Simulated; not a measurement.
Reaction (SMILES): C(=O)=N -> C(=O)=N as doublet, charge +1 + e-

Wanted: adiabatic ionisation energy (0 K, with zero-point energies), in eV. Conventions: non-relativistic; dispersion terms only where a functional's name holds one; spin-orbit terms left out; open shells spin-unrestricted. First-principles rows: single points at B3LYP-D3(BJ) geometries, with unscaled harmonic terms from B3LYP/6-31G* at its own minima. A UHF reference is markedly spin-contaminated in at least one set, which strains HF and MP2. The spin state of an ion or metal species was assumed, not searched.

| species | coefficient | E at HF/STO-3G, Eh | E at wB97M-V/def2-TZVPD, Eh | zero-point energy, kcal/mol |
|---|---|---|---|---|
| N=C=O | -1 | -165.49870 | -168.70813 | 13.36 |
| N=C=O as doublet, charge +1 | +1 | -165.22592 | -168.28305 | 12.02 |

 1 Eh = 27.2114 eV and 1 eV = 23.0605 kcal/mol.

Question: Work the quantity out at each level.

Answer: 
- HF/STO-3G: the sum of coefficient times E is 0.27278 Eh, or 7.423 eV; the zero-point energies add -0.058. Result: 7.36 eV.
- wB97M-V/def2-TZVPD: the sum of coefficient times E is 0.42508 Eh, or 11.567 eV; the zero-point energies add -0.058. Result: 11.51 eV.
